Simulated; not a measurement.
Values are calculated unless marked as measured or tabulated.
Q: Species: Es0.6+. Configuration: [Hg] 5f11 6p(1/2: 2, 3/2: 3.4) 7s2 (fractional occupations, a model configuration). Level of theory: Dirac Kohn-Sham, PBE, spin-unpolarised, spherical densities, point nucleus; open shells fill j = l - 1/2 first (a radial shooting solver on a logarithmic mesh with Libxc functionals). Some entries of the table are withheld. Estimate them.

orbital  occ.  eigenvalue (eV)  <r> (bohr)  r(max) (bohr)
1s1/2       2        -138977.9     0.01216       0.007033
2s1/2       2        -26708.60     0.05020        0.04315
2p1/2       2        -25797.78     0.04023        0.03012
2p3/2       4        -20240.02     0.05148        0.04002
3s1/2       2        -6898.485      0.1313         0.1224
3p1/2       2        -6487.475      0.1228            (1)
3p3/2       4        -5182.096      0.1430            (2)
3d3/2       4        -4556.845      0.1227            (3)
3d5/2       6        -4304.579      0.1285            (4)
4s1/2       2        -1833.566      0.2835            (5)
4p1/2       2        -1645.028      0.2808         0.2670
4p3/2       4        -1292.297      0.3193         0.3039
4d3/2       4        -1000.461      0.3133         0.2906
4d5/2       6        -937.6147      0.3243         0.3008
4f5/2       6        -553.0828      0.3076         0.2516
4f7/2       8        -535.7425      0.3129         0.2560
5s1/2       2        -423.2016      0.5780         0.5538
5p1/2       2              (6)      0.5965         0.5660
5p3/2       4              (7)      0.6777         0.6398
5d3/2       4        -144.7909      0.7432         0.6786
5d5/2       6        -131.4260      0.7711         0.7019
6s1/2       2              (8)       1.276          1.164
6p1/2       2         -41.2503         (9)          1.263
6p3/2     3.4         -27.2742        (10)          1.479
5f5/2       6         -11.3964       1.125         0.8403
5f7/2       5          -9.6000       1.169         0.8584
7s1/2       2          -7.9716       3.534          3.058

A: 
(1) 3p1/2 r(max) (bohr): 0.1128
(2) 3p3/2 r(max) (bohr): 0.1323
(3) 3d3/2 r(max) (bohr): 0.1011
(4) 3d5/2 r(max) (bohr): 0.1062
(5) 4s1/2 r(max) (bohr): 0.2716
(6) 5p1/2 eigenvalue (eV): -346.2688
(7) 5p3/2 eigenvalue (eV): -255.8677
(8) 6s1/2 eigenvalue (eV): -63.9405
(9) 6p1/2 <r> (bohr): 1.424
(10) 6p3/2 <r> (bohr): 1.699

Time and hardware: the run behind this took 0.26 s on one thread (processor not recorded).
